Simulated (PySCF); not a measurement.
PySCF input file for Ga(Cl)2(OH)(OH2) (Cl₂GaH₃O₂), SMILES O.[OH][Ga]([Cl])[Cl] (of its parts, which are bonded in the computed structure), neutral, multiplicity 1, PBE/def2-TZVP. The structure is a stationary point at B3LYP-D3(BJ)/def2-SVP. The structure was generated by enumeration; whether it is a known compound was not checked. Other conformers were not sampled.

```python
import numpy as np
from pyscf import gto, scf, dft, lo
from pyscf.data import radii
from pyscf.prop.polarizability import rks as pol

mol = gto.M(
    atom='''
    Ga   -0.11979544    0.14104676   -0.10044101
    Cl    1.59730292    0.04558664   -1.40442418
    Cl    0.21519259    0.22367439    2.04556217
    O    -1.67814662    0.80584249   -0.72898213
    H    -1.60788972    1.51579152   -1.37842556
    O    -1.10642190   -1.69519913   -0.11590533
    H    -1.96290580   -1.35867748   -0.44629070
    H    -1.25142153   -1.99214798    0.79814127
    ''',
    basis='def2-TZVP',
    charge=0,
    spin=0,
    max_memory=1600,
    verbose=4,
)
mf = dft.RKS(mol, xc='pbe').density_fit(auxbasis='def2-universal-jkfit')
mf.grids.level = 3
mf.conv_tol = 1e-10
mf.max_cycle = 100
mf.kernel()
mf.analyze()

dm = mf.make_rdm1()
dma, dmb = (dm[0], dm[1]) if dm.ndim == 3 else (dm / 2, dm / 2)
S, Zs, sl = mol.intor('int1e_ovlp'), mol.atom_charges(), mol.aoslice_by_atom()[:, 2:]
def atom_sum(d, blocks=sl):
    return np.array([d[p0:p1].sum() for p0, p1 in blocks])
pop = {'Mulliken': (atom_sum(np.diag(dma @ S)), atom_sum(np.diag(dmb @ S)))}
for name, c in (('lowdin', lo.orth_ao(mol, 'lowdin', pre_orth_ao=None)), ('meta_lowdin', lo.orth_ao(mol, 'meta_lowdin'))):
    c = S @ c
    pop[name] = (atom_sum(np.diag(c.T @ dma @ c)), atom_sum(np.diag(c.T @ dmb @ c)))
orbo = mf.mo_coeff[:, mf.mo_occ > 0]
c = S @ lo.vec_lowdin(lo.iao.iao(mol, orbo), S)
ref = lo.iao.reference_mol(mol).aoslice_by_atom()[:, 2:]
pop['IAO'] = (atom_sum(np.diag(c.T @ dma @ c), ref), atom_sum(np.diag(c.T @ dmb @ c), ref))
for name, (a, b) in pop.items():
    print(name, 'charges', (Zs - a - b).round(4), 'spin', (a - b).round(4))
PS, RS = (dma + dmb) @ S, (dma - dmb) @ S
mayer = np.array([[(PS[a:b, c:d] * PS[c:d, a:b].T + RS[a:b, c:d] * RS[c:d, a:b].T).sum() for c, d in sl] for a, b in sl])
c = S @ lo.orth_ao(mol, 'lowdin', pre_orth_ao=None)
wa, wb = c.T @ dma @ c, c.T @ dmb @ c
wiberg = np.array([[2 * (wa[a:b, e:f]**2 + wb[a:b, e:f]**2).sum() for e, f in sl] for a, b in sl])
for i in range(mol.natm):
    for j in range(i):
        if max(mayer[i, j], wiberg[i, j]) > 0.1:
            print(f'bond order {mol.atom_symbol(j)}{j + 1}-{mol.atom_symbol(i)}{i + 1}: Mayer {mayer[i, j]:.3f}, Wiberg (Lowdin) {wiberg[i, j]:.3f}')
# multipoles about the centre of nuclear charge
Zn = np.array([gto.charge(mol.atom_pure_symbol(i)) for i in range(mol.natm)])
O = Zn @ mol.atom_coords() / Zn.sum()
R = mol.atom_coords() - O
with mol.with_common_orig(O):
    r, rr = mol.intor('int1e_r'), mol.intor('int1e_rr').reshape(3, 3, mol.nao, mol.nao)
dip = (Zs @ R - np.einsum('xij,ij->x', r, dma + dmb)) * 2.541746473
q2 = np.einsum('a,ax,ay->xy', Zs, R, R) - np.einsum('xyij,ij->xy', rr, dma + dmb)
quad = (1.5 * q2 - 0.5 * np.trace(q2) * np.eye(3)) * 1.3450342
print('dipole / D', dip.round(4), 'traceless quadrupole (Buckingham) / D A', quad.round(4))
# charges fitted to the electrostatic potential on shells of 1.4 to 2.0 van der Waals radii
rv = radii.VDW[Zn]
leb = dft.LebedevGrid.MakeAngularGrid(50)[:, :3]
pts = np.vstack([p for s in (1.4, 1.6, 1.8, 2.0) for i in range(mol.natm) for p in [mol.atom_coord(i) + s * rv[i] * leb]
                 for p in [p[(np.linalg.norm(p[:, None] - mol.atom_coords(), axis=2) >= s * rv - 1e-6).all(1)]]])
A = 1 / np.linalg.norm(pts[:, None] - mol.atom_coords(), axis=2)
V = A @ Zs - np.hstack([np.einsum('gij,ij->g', mol.intor('int1e_grids', grids=p), dma + dmb) for p in np.array_split(pts, 40)])
n = mol.natm
esp = np.linalg.solve(np.block([[A.T @ A, np.ones((n, 1))], [np.ones((1, n)), np.zeros((1, 1))]]), np.r_[A.T @ V, mol.charge])[:n]
print('ESP charges', esp.round(4))
p = pol.Polarizability(mf)
p.max_cycle_cphf = 60
try:
    alpha = p.polarizability()
except RuntimeError as err:
    print('polarisability failed:', err)
```

Program output:

```
PySCF version 2.14.0

[INPUT] verbose = 4
[INPUT] num. atoms = 8
[INPUT] num. electrons = 84
[INPUT] charge = 0
[INPUT] spin (= nelec alpha-beta = 2S) = 0
[INPUT] symmetry False subgroup None
[INPUT] Mole.unit = angstrom
[INPUT] Symbol           X                Y                Z      unit          X                Y                Z       unit  Magmom
[INPUT]  1 Ga    -0.119795440000   0.141046760000  -0.100441010000 AA   -0.226380572572   0.266539747157  -0.189806000575 Bohr   0.0
[INPUT]  2 Cl     1.597302920000   0.045586640000  -1.404424180000 AA    3.018465056768   0.086146264539  -2.653977062917 Bohr   0.0
[INPUT]  3 Cl     0.215192590000   0.223674390000   2.045562170000 AA    0.406655059136   0.422683338179   3.865552272071 Bohr   0.0
[INPUT]  4 O     -1.678146620000   0.805842490000  -0.728982130000 AA   -3.171237508665   1.522821605638  -1.377576575402 Bohr   0.0
[INPUT]  5 H     -1.607889720000   1.515791520000  -1.378425560000 AA   -3.038471209304   2.864430834738  -2.604846791500 Bohr   0.0
[INPUT]  6 O     -1.106421900000  -1.695199130000  -0.115905330000 AA   -2.090834369221  -3.203462082301  -0.219029330077 Bohr   0.0
[INPUT]  7 H     -1.962905800000  -1.358677480000  -0.446290700000 AA   -3.709354370320  -2.567528328814  -0.843367194940 Bohr   0.0
[INPUT]  8 H     -1.251421530000  -1.992147980000   0.798141270000 AA   -2.364843958084  -3.764614081806   1.508268409013 Bohr   0.0

nuclear repulsion = 585.490794990966
number of shells = 76
number of NR pGTOs = 342
number of NR cGTOs = 202
basis = def2-TZVP
ecp = {}


[settings echo left out]
init E= -2996.68153468111
  HOMO = -0.340256005565762  LUMO = -0.0942598933149768  gap/eV = 6.69390
cycle= 1 E= -2996.61234008192  delta_E= 0.0692  |g|= 1.55  |ddm|=  2.3
  HOMO = -0.0898865037519982  LUMO = -0.0395543965324119  gap/eV = 1.36961
cycle= 2 E= -2994.93562055076  delta_E= 1.68  |g|= 3.34  |ddm|= 2.84
  HOMO = -0.226212292117524  LUMO = -0.0705193858864256  gap/eV = 4.23662
cycle= 3 E= -2996.85120125104  delta_E= -1.92  |g|= 0.682  |ddm|= 2.42
  HOMO = -0.261665435851309  LUMO = -0.0652062237048943  gap/eV = 5.34593
cycle= 4 E= -2996.94062449224  delta_E= -0.0894  |g|= 0.188  |ddm|= 0.527
  HOMO = -0.266548951947949  LUMO = -0.0721240335027301  gap/eV = 5.29057
cycle= 5 E= -2996.94462960156  delta_E= -0.00401  |g|= 0.0771  |ddm|= 0.154
  HOMO = -0.261552288334239  LUMO = -0.0668058837859518  gap/eV = 5.29932
cycle= 6 E= -2996.94599058675  delta_E= -0.00136  |g|= 0.0234  |ddm|= 0.0715
  HOMO = -0.263215734474409  LUMO = -0.06695264579946  gap/eV = 5.34059
cycle= 7 E= -2996.94609613731  delta_E= -0.000106  |g|= 0.0075  |ddm|= 0.0153
  HOMO = -0.263681423682345  LUMO = -0.0673004932150664  gap/eV = 5.34380
cycle= 8 E= -2996.94610532326  delta_E= -9.19e-06  |g|= 0.00228  |ddm|= 0.00495
  HOMO = -0.263775036131721  LUMO = -0.0672668470744013  gap/eV = 5.34726
cycle= 9 E= -2996.9461062197  delta_E= -8.96e-07  |g|= 0.000641  |ddm|= 0.00149
  HOMO = -0.263782768045126  LUMO = -0.0672710554458377  gap/eV = 5.34736
cycle= 10 E= -2996.94610630431  delta_E= -8.46e-08  |g|= 0.000194  |ddm|= 0.000582
  HOMO = -0.263793903093289  LUMO = -0.0672700809042987  gap/eV = 5.34769
cycle= 11 E= -2996.94610631132  delta_E= -7.02e-09  |g|= 8e-05  |ddm|= 0.000227
  HOMO = -0.263790466049811  LUMO = -0.0672697385993235  gap/eV = 5.34760
cycle= 12 E= -2996.9461063128  delta_E= -1.47e-09  |g|= 1.79e-05  |ddm|= 7.73e-05
  HOMO = -0.263789373090058  LUMO = -0.0672692825611976  gap/eV = 5.34758
cycle= 13 E= -2996.94610631283  delta_E= -3.37e-11  |g|= 1.64e-05  |ddm|= 2.71e-05
  HOMO = -0.263789609709676  LUMO = -0.0672694853935524  gap/eV = 5.34758
cycle= 14 E= -2996.94610631289  delta_E= -5.55e-11  |g|= 1.66e-06  |ddm|= 1.23e-05
  HOMO = -0.263789707125337  LUMO = -0.0672696291658983  gap/eV = 5.34758
Extra cycle  E= -2996.94610631291  delta_E= -1.91e-11  |g|= 2.92e-06  |ddm|= 3.2e-06
converged SCF energy = -2996.94610631291
**** SCF Summaries ****
Total Energy =                       -2996.946106312906522
Nuclear Repulsion Energy =             585.490794990966378
One-electron Energy =                -5332.864695841664798
Two-electron Energy =                 1750.427794537792124
Two-electron Coulomb Energy =         1899.553991339419099
DFT Exchange-Correlation Energy =     -149.126196801627060
HOMO-LUMO gap [eV] =                     5.347583702034775
**** MO energy ****
MO #1   energy= -370.963385628297  occ= 2
MO #2   energy= -100.641164869515  occ= 2
MO #3   energy= -100.64069795639   occ= 2
MO #4   energy= -45.3563342972987  occ= 2
MO #5   energy= -40.2004897591878  occ= 2
MO #6   energy= -40.1983475262866  occ= 2
MO #7   energy= -40.1972453829269  occ= 2
MO #8   energy= -18.847336927088   occ= 2
MO #9   energy= -18.7487632429688  occ= 2
MO #10  energy= -9.15577014668502  occ= 2
MO #11  energy= -9.15518002034579  occ= 2
MO #12  energy= -6.97611665229478  occ= 2
MO #13  energy= -6.97576466469526  occ= 2
MO #14  energy= -6.97060108971066  occ= 2
[...]
pop of  0 Ga 4px          0.46095
pop of  0 Ga 4py          0.38526
pop of  0 Ga 4pz          0.49552
pop of  0 Ga 5px          0.01423
pop of  0 Ga 5py          0.00500
pop of  0 Ga 5pz          0.01564
pop of  0 Ga 6px          0.00029
pop of  0 Ga 6py          0.00011
pop of  0 Ga 6pz          0.00031
pop of  0 Ga 3dxy         1.99816
pop of  0 Ga 3dyz         1.99837
pop of  0 Ga 3dz^2        1.99793
pop of  0 Ga 3dxz         1.99778
pop of  0 Ga 3dx2-y2      1.99780
pop of  0 Ga 4dxy         0.00367
pop of  0 Ga 4dyz         0.00316
pop of  0 Ga 4dz^2        0.00421
pop of  0 Ga 4dxz         0.00430
pop of  0 Ga 4dx2-y2      0.00301
pop of  0 Ga 5dxy         0.00202
pop of  0 Ga 5dyz         0.00263
pop of  0 Ga 5dz^2        0.00150
pop of  0 Ga 5dxz         0.00168
pop of  0 Ga 5dx2-y2      0.00154
pop of  0 Ga 6dxy         0.00055
pop of  0 Ga 6dyz         0.00061
pop of  0 Ga 6dz^2        0.00076
pop of  0 Ga 6dxz         0.00087
pop of  0 Ga 6dx2-y2      0.00053
pop of  0 Ga 4f-3         0.00065
pop of  0 Ga 4f-2         0.00071
pop of  0 Ga 4f-1         0.00080
pop of  0 Ga 4f+0         0.00147
pop of  0 Ga 4f+1         0.00186
pop of  0 Ga 4f+2         0.00089
pop of  0 Ga 4f+3         0.00079
pop of  1 Cl 1s           1.99999
pop of  1 Cl 2s           1.99964
pop of  1 Cl 3s           1.85328
pop of  1 Cl 4s           0.00152
pop of  1 Cl 5s           0.00021
pop of  1 Cl 2px          1.99988
pop of  1 Cl 2py          1.99989
pop of  1 Cl 2pz          1.99988
pop of  1 Cl 3px          1.71293
pop of  1 Cl 3py          1.90722
pop of  1 Cl 3pz          1.79564
pop of  1 Cl 4px          0.00096
pop of  1 Cl 4py          0.00067
pop of  1 Cl 4pz          0.00095
pop of  1 Cl 5px          0.00026
pop of  1 Cl 5py          0.00013
pop of  1 Cl 5pz          0.00019
pop of  1 Cl 6px          0.00005
pop of  1 Cl 6py          0.00009
pop of  1 Cl 6pz          0.00009
pop of  1 Cl 3dxy         0.00168
pop of  1 Cl 3dyz         0.00089
pop of  1 Cl 3dz^2        0.00165
pop of  1 Cl 3dxz         0.00565
pop of  1 Cl 3dx2-y2      0.00287
pop of  1 Cl 4dxy         0.00014
pop of  1 Cl 4dyz         0.00007
pop of  1 Cl 4dz^2        0.00012
pop of  1 Cl 4dxz         0.00038
pop of  1 Cl 4dx2-y2      0.00019
pop of  1 Cl 4f-3         0.00007
pop of  1 Cl 4f-2         0.00012
pop of  1 Cl 4f-1         0.00001
pop of  1 Cl 4f+0         0.00011
pop of  1 Cl 4f+1         0.00023
pop of  1 Cl 4f+2         0.00030
pop of  1 Cl 4f+3         0.00011
pop of  2 Cl 1s           1.99999
pop of  2 Cl 2s           1.99964
pop of  2 Cl 3s           1.85672
pop of  2 Cl 4s           0.00158
pop of  2 Cl 5s           0.00021
pop of  2 Cl 2px          1.99989
pop of  2 Cl 2py          1.99989
pop of  2 Cl 2pz          1.99987
pop of  2 Cl 3px          1.92262
pop of  2 Cl 3py          1.91323
pop of  2 Cl 3pz          1.60178
pop of  2 Cl 4px          0.00076
pop of  2 Cl 4py          0.00054
pop of  2 Cl 4pz          0.00096
pop of  2 Cl 5px          0.00015
pop of  2 Cl 5py          0.00013
pop of  2 Cl 5pz          0.00033
pop of  2 Cl 6px          0.00011
pop of  2 Cl 6py          0.00009
pop of  2 Cl 6pz          0.00004
pop of  2 Cl 3dxy         0.00025
pop of  2 Cl 3dyz         0.00236
pop of  2 Cl 3dz^2        0.00699
pop of  2 Cl 3dxz         0.00258
pop of  2 Cl 3dx2-y2      0.00016
pop of  2 Cl 4dxy         0.00004
pop of  2 Cl 4dyz         0.00017
pop of  2 Cl 4dz^2        0.00045
pop of  2 Cl 4dxz         0.00018
pop of  2 Cl 4dx2-y2      0.00002
pop of  2 Cl 4f-3         0.00000
pop of  2 Cl 4f-2         0.00002
pop of  2 Cl 4f-1         0.00017
pop of  2 Cl 4f+0         0.00047
pop of  2 Cl 4f+1         0.00021
pop of  2 Cl 4f+2         0.00002
pop of  2 Cl 4f+3         0.00000
pop of  3 O 1s            1.99993
pop of  3 O 2s            1.66517
pop of  3 O 3s            0.00338
pop of  3 O 4s            0.00067
pop of  3 O 5s            0.00007
pop of  3 O 2px           1.71537
pop of  3 O 2py           1.63699
pop of  3 O 2pz           1.67836
pop of  3 O 3px           0.00487
pop of  3 O 3py           0.00433
pop of  3 O 3pz           0.00436
pop of  3 O 4px           0.00038
pop of  3 O 4py           0.00018
pop of  3 O 4pz           0.00017
pop of  3 O 3dxy          0.00121
pop of  3 O 3dyz          0.00271
pop of  3 O 3dz^2         0.00090
pop of  3 O 3dxz          0.00135
pop of  3 O 3dx2-y2       0.00170
pop of  3 O 4dxy          0.00013
pop of  3 O 4dyz          0.00017
pop of  3 O 4dz^2         0.00008
pop of  3 O 4dxz          0.00014
pop of  3 O 4dx2-y2       0.00013
pop of  3 O 4f-3          0.00006
pop of  3 O 4f-2          0.00012
pop of  3 O 4f-1          0.00026
pop of  3 O 4f+0          0.00008
pop of  3 O 4f+1          0.00001
pop of  3 O 4f+2          0.00030
pop of  3 O 4f+3          0.00001
pop of  4 H 1s            0.63951
pop of  4 H 2s            0.00653
pop of  4 H 3s            0.00590
pop of  4 H 2px           0.00138
pop of  4 H 2py           0.00121
pop of  4 H 2pz           0.00131
pop of  5 O 1s            1.99993
pop of  5 O 2s            1.61548
pop of  5 O 3s            0.00210
pop of  5 O 4s            0.00079
pop of  5 O 5s            0.00007
pop of  5 O 2px           1.57510
pop of  5 O 2py           1.78840
pop of  5 O 2pz           1.52728
pop of  5 O 3px           0.00254
pop of  5 O 3py           0.00393
pop of  5 O 3pz           0.00423
pop of  5 O 4px           0.00048
pop of  5 O 4py           0.00036
pop of  5 O 4pz           0.00035
pop of  5 O 3dxy          0.00195
pop of  5 O 3dyz          0.00140
pop of  5 O 3dz^2         0.00348
pop of  5 O 3dxz          0.00174
pop of  5 O 3dx2-y2       0.00218
pop of  5 O 4dxy          0.00011
pop of  5 O 4dyz          0.00010
pop of  5 O 4dz^2         0.00018
pop of  5 O 4dxz          0.00009
pop of  5 O 4dx2-y2       0.00013
pop of  5 O 4f-3          0.00013
pop of  5 O 4f-2          0.00013
pop of  5 O 4f-1          0.00028
pop of  5 O 4f+0          0.00031
pop of  5 O 4f+1          0.00001
pop of  5 O 4f+2          0.00010
pop of  5 O 4f+3          0.00006
pop of  6 H 1s            0.60428
pop of  6 H 2s            0.00671
pop of  6 H 3s            0.00655
pop of  6 H 2px           0.00081
pop of  6 H 2py           0.00132
pop of  6 H 2pz           0.00090
pop of  7 H 1s            0.60896
pop of  7 H 2s            0.00698
pop of  7 H 3s            0.00677
pop of  7 H 2px           0.00066
pop of  7 H 2py           0.00135
pop of  7 H 2pz           0.00089
 [note: PySCF takes these on meta-Lowdin orbitals]
 ** Mulliken atomic charges  **
charge of    0Ga =      0.75969
charge of    1Cl =     -0.28807
charge of    2Cl =     -0.31262
charge of    3O =     -0.72358
charge of    4H =      0.34418
charge of    5O =     -0.53341
charge of    6H =      0.37943
charge of    7H =      0.37439
Dipole moment(X, Y, Z, Debye): -3.05556, -1.62013, -0.42999
Mulliken charges [ 0.536  -0.2644 -0.289  -0.556   0.3142 -0.4571  0.3644  0.3519] spin [0. 0. 0. 0. 0. 0. 0. 0.]
lowdin charges [-0.6612  0.1738  0.1507 -0.2143  0.1687 -0.0163  0.205   0.1937] spin [0. 0. 0. 0. 0. 0. 0. 0.]
meta_lowdin charges [ 0.7597 -0.2881 -0.3126 -0.7236  0.3442 -0.5334  0.3794  0.3744] spin [0. 0. 0. 0. 0. 0. 0. 0.]
IAO charges [ 0.8318 -0.3076 -0.3297 -0.7665  0.3622 -0.5782  0.3952  0.3928] spin [0. 0. 0. 0. 0. 0. 0. 0.]
bond order Ga1-Cl2: Mayer 1.103, Wiberg (Lowdin) 1.807
bond order Ga1-Cl3: Mayer 1.057, Wiberg (Lowdin) 1.744
bond order Ga1-O4: Mayer 1.059, Wiberg (Lowdin) 1.475
bond order O4-H5: Mayer 0.891, Wiberg (Lowdin) 1.046
bond order Ga1-O6: Mayer 0.432, Wiberg (Lowdin) 0.723
bond order O6-H7: Mayer 0.841, Wiberg (Lowdin) 0.983
bond order O6-H8: Mayer 0.862, Wiberg (Lowdin) 1.013
dipole / D [-3.0556 -1.6201 -0.43  ] traceless quadrupole (Buckingham) / D A [[-1.4573  6.8716  2.0769]
 [ 6.8716  7.4049 -7.4118]
 [ 2.0769 -7.4118 -5.9476]]
ESP charges [ 0.5622 -0.2436 -0.259  -0.7342  0.4215 -0.5717  0.4236  0.4011]
Isotropic polarizability 62.3254172763
Polarizability anisotropy 16.0799512027
```

The calculation finished and met its thresholds. The printed polarizability anisotropy (bohr³) is formed from the diagonal elements of the tensor only, so it depends on the orientation of the molecule. The off-diagonal elements are not zero in this frame (xy 0.89, xz −3.63, yz −0.87 bohr³), and the rotation-invariant anisotropy is larger.
